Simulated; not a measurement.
Reaction (cleavage of the Si–Si bond): `F[Si](F)(F)[SiH](Cl)Cl` + `OC(F)(F)F` → `FC(F)(F)O[SiH](Cl)Cl` + `F[SiH](F)F`

Computed with an electronic-structure code on PBE0-D4/def2-TZVP structures; ΔE is electronic, products minus reactants. CCSD(T)/CBS adds triple-zeta CCSD(T) − MP2 to the extrapolated MP2 energy (def2 sets, frozen cores). Functionals use def2-TZVPP. One conformer a species, not always the lowest.

```csv
species,PBE-D4 energy (Eh)
`F[Si](F)(F)[SiH](Cl)Cl`,-1799.06970
`OC(F)(F)F`,-413.26657
`FC(F)(F)O[SiH](Cl)Cl`,-1622.82841
`F[SiH](F)F`,-589.54078
```

Question: Work out ΔE.

Answer: ΔE = (-1622.82841) + (-589.54078) − (-1799.06970) − (-413.26657) = -0.03292 Eh = -86.4 kJ/mol. CCSD(T)/CBS gives -116.8 kJ/mol.

Largest T1 diagnostic among the species: 0.012.

From PBE to PBE0 (25 % exact exchange), in def2-TZVPP and without D4, ΔE moves by −9.1 kJ/mol. In def2-TZVPP, CCSD(T) changes the Hartree–Fock value by +14.1 kJ/mol (the triples alone add +2.0 kJ/mol) and MP2 changes it by +6.9 kJ/mol.

Wall-clock times of runs on species here: PBE0-D4/def2-TZVP vibrational analysis (3 runs), 37 to 85 s each. They ran on 2 threads of AMD EPYC 7R13 (where recorded), plus one NVIDIA H100 GPU for one of the runs. Some shared hosts and GPUs; development build.
